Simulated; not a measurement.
The numbers below are computed, except where a source is named.
Ionisation of Ra2+, [Rn], to Ra3+, [Hg] 6p5, under several functionals. Scalar-relativistic Kohn-Sham, spin-unpolarised, spherical densities, finite nucleus; a radial shooting solver on a logarithmic mesh with Libxc functionals.

\begin{tabular}{lrrrrrr}
functional & E(Ra2+) (hartree) & Exc (hartree) & IE (eV) & -e(HOMO) (eV) & <r> HOMO (bohr) & IE error (eV) \\ \hline
LDA (Slater exchange, Perdew-Wang correlation) & -24949.6265 & -423.1598 & 34.014 & 28.870 & 2.059 & +3.014 \\
Wu-Cohen GGA & -24960.8714 & -434.3239 & 33.847 & 28.710 & 2.057 & +2.847 \\
PBE & -24962.3763 & -435.8296 & 33.790 & 28.664 & 2.060 & +2.790 \\
AM05 & -24950.2082 & -423.7561 & 33.820 & 28.684 & 2.056 & +2.820 \\
exchange-only B88 & -24958.8219 & -432.2141 & 32.640 & 27.523 & 2.072 & +1.640 \\
SCAN & -24966.2209 & -437.5169 & 34.254 & 29.145 & 2.053 & +3.254 \\
\end{tabular}

NIST Atomic Spectra Database: 31 eV (theoretical). Closest: exchange-only B88. The Delta-SCF values span 1.61 eV, the total energies 16.59 hartree. The highest occupied level is 6p. Spin polarisation and multiplet splitting are left out, so open shells lie too high by an amount that depends on their filling. Spin-orbit splitting is averaged out at the scalar-relativistic level.

Beside tabulated values, note that spin-unpolarised runs miss the spin-polarisation part of the exchange energy of open shells, and scalar-relativistic runs lack spin-orbit coupling.

Cost: 12 timed runs behind this needed 0.15 to 0.17 s of wall time each (median 0.16 s), on one thread (processor not recorded).
